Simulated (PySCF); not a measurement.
## `C[Si@H](N)[C@@H]1CCO1`, C₄H₁₁NOSi

Molfile (atoms numbered from 1):
```
C4H11NOSi
     RDKit          3D

 18 18  0  0  0  0  0  0  0  0999 V2000
    1.3750    1.4441   -0.0073 C   0  0  0  0  0  0  0  0  0  0  0  0
    1.0809   -0.3956    0.3464 Si  0  0  2  0  0  4  0  0  0  0  0  0
    2.0029   -1.2773   -0.8206 N   0  0  0  0  0  0  0  0  0  0  0  0
   -0.7387   -0.8633    0.0244 C   0  0  2  0  0  0  0  0  0  0  0  0
   -1.4210   -0.2836   -1.2213 C   0  0  0  0  0  0  0  0  0  0  0  0
   -2.2056    0.5689   -0.2266 C   0  0  0  0  0  0  0  0  0  0  0  0
   -1.5894   -0.0670    0.8887 O   0  0  0  0  0  0  0  0  0  0  0  0
    2.3784    1.7424    0.2801 H   0  0  0  0  0  0  0  0  0  0  0  0
    0.6790    2.0586    0.5546 H   0  0  0  0  0  0  0  0  0  0  0  0
    1.2542    1.6779   -1.0613 H   0  0  0  0  0  0  0  0  0  0  0  0
    1.3480   -0.6756    1.7679 H   0  0  0  0  0  0  0  0  0  0  0  0
    1.8609   -2.2707   -0.9111 H   0  0  0  0  0  0  0  0  0  0  0  0
    2.9842   -1.0678   -0.9101 H   0  0  0  0  0  0  0  0  0  0  0  0
   -0.9474   -1.9265    0.1821 H   0  0  0  0  0  0  0  0  0  0  0  0
   -0.7720    0.2642   -1.8990 H   0  0  0  0  0  0  0  0  0  0  0  0
   -2.0230   -0.9909   -1.7880 H   0  0  0  0  0  0  0  0  0  0  0  0
   -3.2912    0.4275   -0.2223 H   0  0  0  0  0  0  0  0  0  0  0  0
   -1.9838    1.6411   -0.2529 H   0  0  0  0  0  0  0  0  0  0  0  0
  1  2  1  0
  2  3  1  0
  2  4  1  0
  4  5  1  0
  5  6  1  0
  6  7  1  0
  7  4  1  0
  1  8  1  0
  1  9  1  0
  1 10  1  0
  2 11  1  1
  3 12  1  0
  3 13  1  0
  4 14  1  1
  5 15  1  0
  5 16  1  0
  6 17  1  0
  6 18  1  0
M  END
```

Theory: TDDFT wB97X-D/def2-SVPD circular dichroism and optical rotation, one conformer, gas phase (PySCF 2.14.0). Geometry: GFN2-xTB.

The molecule is flexible and this is one conformer; a measurement averages over conformers. States above about 8.5 eV (minus the energy of the highest occupied orbital) lie near or above the ionisation threshold and depend on the basis.

(1) Assign R or S to each stereocentre.

(2) List the lowest 16 singlet excitations with oscillator and rotatory strengths.

Results:

(1) Si2 S, C4 R.

(2) Rotatory strengths R in 10⁻⁴⁰ esu² cm², velocity form and length form (origin at the centre of mass); f in length form.
| state | E (eV) | λ (nm) | f | R (velocity) | R (length) | main |
| --- | --- | --- | --- | --- | --- | --- |
| 1 | 6.36 | 195 | 0.002 | -3.9 | -3.4 | HOMO→LUMO+1 0.29, HOMO→LUMO 0.29 |
| 2 | 6.66 | 186 | 0.016 | -25.2 | -24.8 | HOMO−1→LUMO 0.47, HOMO→LUMO+2 0.14 |
| 3 | 6.95 | 178 | 0.022 | +47.4 | +44.4 | HOMO→LUMO 0.32, HOMO−1→LUMO 0.29 |
| 4 | 7.18 | 173 | 0.001 | +0.8 | +1.4 | HOMO→LUMO+2 0.41, HOMO→LUMO+1 0.38 |
| 5 | 7.71 | 161 | 0.010 | -12.0 | -10.9 | HOMO→LUMO+3 0.49, HOMO→LUMO 0.15 |
| 6 | 7.81 | 159 | 0.014 | -7.8 | -7.6 | HOMO→LUMO+4 0.41, HOMO−1→LUMO+2 0.20 |
| 7 | 7.92 | 157 | 0.007 | +2.0 | +1.0 | HOMO→LUMO+4 0.40, HOMO−1→LUMO+2 0.27 |
| 8 | 8.16 | 152 | 0.049 | -50.8 | -49.4 | HOMO−1→LUMO+1 0.33, HOMO−1→LUMO+3 0.18 |
| 9 | 8.27 | 150 | 0.054 | -20.0 | -19.3 | HOMO→LUMO+5 0.49, HOMO→LUMO+6 0.16 |
| 10 | 8.37 | 148 | 0.047 | +13.0 | +13.1 | HOMO→LUMO+6 0.38, HOMO→LUMO+5 0.16 |
| 11 | 8.53 | 145 | 0.020 | -1.8 | -1.4 | HOMO−2→LUMO 0.17, HOMO−2→LUMO+1 0.12 |
| 12 | 8.55 | 145 | 0.012 | -11.2 | -10.9 | HOMO−1→LUMO+7 0.19, HOMO→LUMO+7 0.13 |
| 13 | 8.62 | 144 | 0.041 | -1.8 | -1.5 | HOMO−2→LUMO+1 0.22, HOMO−2→LUMO+2 0.16 |
| 14 | 8.72 | 142 | 0.021 | -68.2 | -66.2 | HOMO−1→LUMO+5 0.12, HOMO−3→LUMO+1 0.09 |
| 15 | 8.77 | 141 | 0.012 | +24.2 | +24.4 | HOMO→LUMO+7 0.23, HOMO→LUMO+6 0.18 |
| 16 | 8.87 | 140 | 0.023 | +4.0 | +2.0 | HOMO−4→LUMO 0.24, HOMO−1→LUMO+5 0.19 |

Among the states computed, the strongest CD band (largest |R|) is state 14. The largest dissymmetry factor in size, g = 4R/(D+G), with D and G the electric and magnetic dipole strengths, is -0.041 for state 14 (velocity form, f = 0.022), among bands with |R| over 0.5. The mirror image has the same energies and oscillator strengths and all R with the opposite sign.

The PySCF run behind this (18 atoms in its input) took 2.1 min of wall time on one thread of Arm Neoverse V1, with a peak memory of 1 GiB. The host was shared, so the time is rough.
